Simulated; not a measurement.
## Molecular dynamics of C₂H₈BFN₂

Input:

```yaml
crystal:
  periodic: [false, false, false]
  atoms:
    - { symbol: B, position_ang: [-0.5664, 0.849, 0.1832] }
    - { symbol: "N", position_ang: [0.5757, -0.1579, 1.1468] }
    - { symbol: C, position_ang: [0.0849, -1.32, 1.8621] }
    - { symbol: "N", position_ang: [0.0208, 0.5127, -0.971] }
    - { symbol: C, position_ang: [-0.1068, 0.7738, -2.3761] }
    - { symbol: H, position_ang: [0.8329, -0.2032, -0.1743] }
    - { symbol: F, position_ang: [-1.5257, 1.5524, 0.7485] }
    - { symbol: H, position_ang: [1.2152, 0.3801, 1.719] }
    - { symbol: H, position_ang: [-0.5441, -1.9001, 1.1892] }
    - { symbol: H, position_ang: [0.9157, -1.9475, 2.1933] }
    - { symbol: H, position_ang: [-0.5113, -1.0448, 2.7372] }
    - { symbol: H, position_ang: [-0.9357, 1.4519, -2.5957] }
    - { symbol: H, position_ang: [0.8185, 1.2192, -2.7521] }
    - { symbol: H, position_ang: [-0.2735, -0.1657, -2.9101] }
magnetization:
  spin_polarized: true
basis:
  gaussian: { orbitals: STO-3G }
hamiltonian:
  xc: pbe0
md:
  timestep: 0.5
  n_steps: 129
  ensemble: nve
  temperature: 300.0
  initial_velocities: maxwell_boltzmann
  seed: 986690
```

Command:

```bash
$ dft run input.yaml --threads 1 --pin off --max-ram 2048MiB --backend cpu --events-out ev --progress --plain --runs-dir out
```

It starts from a rough guess of a transition structure, not a stationary point.

Output, in part (one step line in 3, the closing report, with atoms numbered from 0):

```
md step     0: t =     0.00 fs  T =   300.0 K  F+E_penalty+E_count = -8457.07121924 eV  E_kin = 0.465336 eV  conserved = -8456.60588324 eV  (24 SCF iters)
md step     3: t =     1.50 fs  T =   254.1 K  F+E_penalty+E_count = -8457.00082099 eV  E_kin = 0.394139 eV  conserved = -8456.60668217 eV  (29 SCF iters)
md step     6: t =     3.00 fs  T =   190.0 K  F+E_penalty+E_count = -8456.90000305 eV  E_kin = 0.294662 eV  conserved = -8456.60534070 eV  (28 SCF iters)
md step     9: t =     4.50 fs  T =   196.1 K  F+E_penalty+E_count = -8456.90953060 eV  E_kin = 0.304252 eV  conserved = -8456.60527866 eV  (28 SCF iters)
md step    12: t =     6.00 fs  T =   281.5 K  F+E_penalty+E_count = -8457.04296834 eV  E_kin = 0.436591 eV  conserved = -8456.60637732 eV  (28 SCF iters)
md step    15: t =     7.50 fs  T =   384.1 K  F+E_penalty+E_count = -8457.20117202 eV  E_kin = 0.595822 eV  conserved = -8456.60535048 eV  (27 SCF iters)
md step    18: t =     9.00 fs  T =   566.7 K  F+E_penalty+E_count = -8457.48533595 eV  E_kin = 0.879095 eV  conserved = -8456.60624072 eV  (27 SCF iters)
md step    21: t =    10.50 fs  T =   758.6 K  F+E_penalty+E_count = -8457.78489693 eV  E_kin = 1.176747 eV  conserved = -8456.60814955 eV  (27 SCF iters)
md step    24: t =    12.00 fs  T =   821.1 K  F+E_penalty+E_count = -8457.88046461 eV  E_kin = 1.273588 eV  conserved = -8456.60687662 eV  (28 SCF iters)
md step    27: t =    13.50 fs  T =   838.9 K  F+E_penalty+E_count = -8457.90734815 eV  E_kin = 1.301224 eV  conserved = -8456.60612426 eV  (27 SCF iters)
md step    30: t =    15.00 fs  T =   873.1 K  F+E_penalty+E_count = -8457.96215839 eV  E_kin = 1.354262 eV  conserved = -8456.60789661 eV  (27 SCF iters)
md step    33: t =    16.50 fs  T =   817.9 K  F+E_penalty+E_count = -8457.87628445 eV  E_kin = 1.268636 eV  conserved = -8456.60764822 eV  (27 SCF iters)
md step    36: t =    18.00 fs  T =   704.8 K  F+E_penalty+E_count = -8457.69939288 eV  E_kin = 1.093159 eV  conserved = -8456.60623427 eV  (27 SCF iters)
md step    39: t =    19.50 fs  T =   631.4 K  F+E_penalty+E_count = -8457.58620618 eV  E_kin = 0.979426 eV  conserved = -8456.60678053 eV  (27 SCF iters)
md step    42: t =    21.00 fs  T =   595.5 K  F+E_penalty+E_count = -8457.52878115 eV  E_kin = 0.923629 eV  conserved = -8456.60515253 eV  (27 SCF iters)
md step    45: t =    22.50 fs  T =   699.6 K  F+E_penalty+E_count = -8457.69099668 eV  E_kin = 1.085133 eV  conserved = -8456.60586367 eV  (27 SCF iters)
md step    48: t =    24.00 fs  T =   890.5 K  F+E_penalty+E_count = -8457.98916805 eV  E_kin = 1.381216 eV  conserved = -8456.60795254 eV  (27 SCF iters)
md step    51: t =    25.50 fs  T =  1011.6 K  F+E_penalty+E_count = -8458.17643738 eV  E_kin = 1.569114 eV  conserved = -8456.60732293 eV  (26 SCF iters)
md step    54: t =    27.00 fs  T =  1098.1 K  F+E_penalty+E_count = -8458.31013158 eV  E_kin = 1.703287 eV  conserved = -8456.60684433 eV  (26 SCF iters)
md step    57: t =    28.50 fs  T =  1162.5 K  F+E_penalty+E_count = -8458.41189858 eV  E_kin = 1.803236 eV  conserved = -8456.60866273 eV  (25 SCF iters)
md step    60: t =    30.00 fs  T =  1096.2 K  F+E_penalty+E_count = -8458.30723782 eV  E_kin = 1.700318 eV  conserved = -8456.60691977 eV  (26 SCF iters)
md step    63: t =    31.50 fs  T =  1003.0 K  F+E_penalty+E_count = -8458.16258013 eV  E_kin = 1.555814 eV  conserved = -8456.60676658 eV  (27 SCF iters)
md step    66: t =    33.00 fs  T =   913.4 K  F+E_penalty+E_count = -8458.02402550 eV  E_kin = 1.416862 eV  conserved = -8456.60716360 eV  (26 SCF iters)
md step    69: t =    34.50 fs  T =   813.6 K  F+E_penalty+E_count = -8457.86742385 eV  E_kin = 1.261957 eV  conserved = -8456.60546683 eV  (25 SCF iters)
md step    72: t =    36.00 fs  T =   825.4 K  F+E_penalty+E_count = -8457.88579262 eV  E_kin = 1.280361 eV  conserved = -8456.60543127 eV  (26 SCF iters)
md step    75: t =    37.50 fs  T =   936.0 K  F+E_penalty+E_count = -8458.05980694 eV  E_kin = 1.451784 eV  conserved = -8456.60802282 eV  (27 SCF iters)
md step    78: t =    39.00 fs  T =   977.1 K  F+E_penalty+E_count = -8458.12235657 eV  E_kin = 1.515558 eV  conserved = -8456.60679874 eV  (27 SCF iters)
md step    81: t =    40.50 fs  T =  1015.2 K  F+E_penalty+E_count = -8458.18145768 eV  E_kin = 1.574631 eV  conserved = -8456.60682631 eV  (27 SCF iters)
md step    84: t =    42.00 fs  T =  1047.0 K  F+E_penalty+E_count = -8458.23251625 eV  E_kin = 1.623960 eV  conserved = -8456.60855643 eV  (27 SCF iters)
md step    87: t =    43.50 fs  T =   952.4 K  F+E_penalty+E_count = -8458.08456355 eV  E_kin = 1.477364 eV  conserved = -8456.60719948 eV  (26 SCF iters)
md step    90: t =    45.00 fs  T =   836.5 K  F+E_penalty+E_count = -8457.90227244 eV  E_kin = 1.297445 eV  conserved = -8456.60482745 eV  (27 SCF iters)
md step    93: t =    46.50 fs  T =   856.6 K  F+E_penalty+E_count = -8457.93569241 eV  E_kin = 1.328710 eV  conserved = -8456.60698221 eV  (27 SCF iters)
md step    96: t =    48.00 fs  T =   880.2 K  F+E_penalty+E_count = -8457.97259256 eV  E_kin = 1.365294 eV  conserved = -8456.60729873 eV  (26 SCF iters)
md step    99: t =    49.50 fs  T =   877.3 K  F+E_penalty+E_count = -8457.96655190 eV  E_kin = 1.360868 eV  conserved = -8456.60568425 eV  (27 SCF iters)
md step   102: t =    51.00 fs  T =   944.2 K  F+E_penalty+E_count = -8458.07208665 eV  E_kin = 1.464619 eV  conserved = -8456.60746735 eV  (27 SCF iters)
md step   105: t =    52.50 fs  T =   961.8 K  F+E_penalty+E_count = -8458.09995173 eV  E_kin = 1.491796 eV  conserved = -8456.60815561 eV  (27 SCF iters)
md step   108: t =    54.00 fs  T =   895.1 K  F+E_penalty+E_count = -8457.99375338 eV  E_kin = 1.388425 eV  conserved = -8456.60532854 eV  (27 SCF iters)
md step   111: t =    55.50 fs  T =   930.2 K  F+E_penalty+E_count = -8458.04949218 eV  E_kin = 1.442840 eV  conserved = -8456.60665215 eV  (27 SCF iters)
md step   114: t =    57.00 fs  T =   989.8 K  F+E_penalty+E_count = -8458.14339596 eV  E_kin = 1.535253 eV  conserved = -8456.60814254 eV  (26 SCF iters)
md step   117: t =    58.50 fs  T =   969.6 K  F+E_penalty+E_count = -8458.11012844 eV  E_kin = 1.503947 eV  conserved = -8456.60618162 eV  (26 SCF iters)
md step   120: t =    60.00 fs  T =   994.8 K  F+E_penalty+E_count = -8458.14982785 eV  E_kin = 1.543059 eV  conserved = -8456.60676894 eV  (26 SCF iters)
md step   123: t =    61.50 fs  T =  1029.2 K  F+E_penalty+E_count = -8458.20458159 eV  E_kin = 1.596351 eV  conserved = -8456.60823094 eV  (26 SCF iters)
md step   126: t =    63.00 fs  T =   988.1 K  F+E_penalty+E_count = -8458.13834106 eV  E_kin = 1.532601 eV  conserved = -8456.60574029 eV  (26 SCF iters)
md step   129: t =    64.50 fs  T =  1028.2 K  F+E_penalty+E_count = -8458.20147261 eV  E_kin = 1.594888 eV  conserved = -8456.60658506 eV  (25 SCF iters)
Total energy: -8458.20149301 eV, -310.8331716931 hartree
Atom 0 at    -0.137537     0.726292     0.246977 Å, force     3.164149    -3.656509     1.344874 eV/Å
Atom 1 at     0.408859     0.119869     1.543726 Å, force     1.523019    -1.160830    -1.502489 eV/Å
Atom 2 at    -0.100677    -1.262703     1.846807 Å, force    -0.677775    -0.796201    -3.391208 eV/Å
Atom 3 at     0.325803     0.508629    -1.076142 Å, force     0.020289    -0.347575    -0.172810 eV/Å
Atom 4 at    -0.576793     0.904654    -2.197718 Å, force    -0.344346    -0.220170     0.148602 eV/Å
Atom 5 at     1.206808     0.009949    -1.309070 Å, force    -0.233684     0.010742    -0.020832 eV/Å
Atom 6 at    -1.271697     1.246699     0.406669 Å, force    -4.275468     3.063323    -0.029064 eV/Å
Atom 7 at     0.250822     0.738863     2.332388 Å, force    -0.362376     0.784601     1.229435 eV/Å
Atom 8 at    -0.243433    -1.672919     0.774390 Å, force    -0.077473     0.108776     1.943211 eV/Å
Atom 9 at     0.494238    -2.070176     2.356962 Å, force     0.462714     1.407421     0.079574 eV/Å
Atom 10 at    -1.101746    -1.272294     2.321120 Å, force     0.016005     0.113073     0.065849 eV/Å
Atom 11 at    -1.198148     1.656349    -1.694220 Å, force     0.075568     0.925743    -0.707089 eV/Å
Atom 12 at    -0.008194     1.263552    -3.100946 Å, force    -0.647465    -0.050446     0.882163 eV/Å
Atom 13 at    -1.377526     0.169042    -2.513276 Å, force     1.356842    -0.181949     0.129784 eV/Å
Dipole moment:    -0.105843     0.025977    -0.255642 e Å
```

All steps were run. The conserved energy stayed within 0.2 meV per atom of its start (net change -0.05 meV per atom), so the integration is sound. The system heated up, since it started high on the potential surface and ran downhill. A run of 0.065 ps of so small a system gives no equilibrium averages. The orbitals stay closed-shell, which can raise the energy where a bond breaks towards radicals; this wasn't checked here. Limits of this set-up: minimal basis.

The step under study would form N2–H6 and break B1–N2, N4–H6. These pairs go: N2–H6 1.35 → 2.96 Å, B1–N2 1.80 → 1.53 Å, N4–H6 1.34 → 1.04 Å. In the last frame they stand as before the step (other bonds may differ from the relaxed reactants and products). It ends as one piece, C2H8BFN2. Pairs count as bonded within 1.25 times the sum of covalent radii (0.12 Å more for H–H).

Last frame:

```xyz
14
Properties=species:S:1:pos:R:3
B -0.138 0.726 0.247
N 0.409 0.120 1.544
C -0.101 -1.263 1.847
N 0.326 0.509 -1.076
C -0.577 0.905 -2.198
H 1.207 0.010 -1.309
F -1.272 1.247 0.407
H 0.251 0.739 2.332
H -0.243 -1.673 0.774
H 0.494 -2.070 2.357
H -1.102 -1.272 2.321
H -1.198 1.656 -1.694
H -0.008 1.264 -3.101
H -1.377 0.169 -2.513
```

Time of the run: 20 min on 1 thread of Intel(R) Xeon(R) Processor @ 2.50GHz (Skylake/Cascade Lake) (shared host), peak memory 0.16 GiB.
